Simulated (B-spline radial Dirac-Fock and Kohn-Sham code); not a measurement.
How core holes in Es⁺ decay

System: Es⁺ in the configuration 1s2 2s2 2p6 3s2 3p6 3d10 4s2 4p6 4d10 4f14 5s2 5p6 5d10 5f11 6s2 6p6 7s1.

The run's input, task.json:

```json
{"items": [{
  "Z": 99,
  "q": 1,
  "cfg": [[1, 0, 2], [2, 0, 2], [2, 1, 6], [3, 0, 2], [3, 1, 6], [3, 2, 10], [4, 0, 2], [4, 1, 6], [4, 2, 10], [4, 3, 14], [5, 0, 2], [5, 1, 6], [5, 2, 10], [5, 3, 11], [6, 0, 2], [6, 1, 6], [7, 0, 1]],
  "A": 252,
  "rrms": 5.8505,
  "do": ["binding", "quiet", "decay"],
  "holes": ["K", "L1", "L2", "L3", "M1", "M2", "M3", "M4", "M5", "N1", "N2", "N3", "N4", "N5", "N6", "N7"]
}]}
```

Command: `python xray_run.py task.json out`

Level of theory: independent-particle rates on relativistic LDA orbitals of the hole state (multipoles up to L = 3, Coulomb Auger matrix elements, transition energies from Dirac-Fock); a B-spline atomic structure program.

Partial widths are in eV. Coster-Kronig decay leaves a hole in the same principal shell; its rates are the weakest part of the model, often 1.5 to 2.5 times too large and more for N holes. Holes without an open Auger channel, or with an unreliable SCF state, are not listed.

```
      hole  radiative  Auger  Coster-Kronig  total  fluorescence yield  lifetime (fs)
    K (1s)        122   2.36              0    124               0.981        0.00531
   L1 (2s)       3.59   2.35           11.4   17.3               0.207         0.0380
L2 (2p1/2)       6.11   3.15           2.70   12.0               0.511         0.0551
L3 (2p3/2)       5.04   4.98              0   10.0               0.503         0.0657
   M1 (3s)      0.183   1.83           18.4   20.4             0.00899         0.0323
M2 (3p1/2)      0.193   1.92           13.7   15.8              0.0122         0.0416
M3 (3p3/2)      0.218   2.86           8.87   11.9              0.0182         0.0551
M4 (3d3/2)      0.299   3.96          0.438   4.70              0.0636          0.140
M5 (3d5/2)      0.273   4.27              0   4.55              0.0601          0.145
   N1 (4s)     0.0123  0.583           15.2   15.8            0.000778         0.0416
N2 (4p1/2)     0.0148  0.624           11.7   12.4             0.00119         0.0532
N3 (4p3/2)    0.00999  0.719           8.97   9.70             0.00103         0.0679
N4 (4d3/2)    0.00696  0.859           5.30   6.17             0.00113          0.107
N5 (4d5/2)    0.00537  0.983           5.73   6.72            0.000800         0.0980
```

Values without a named source are computed, but for edge energies of neutral atoms, which are taken from tables.
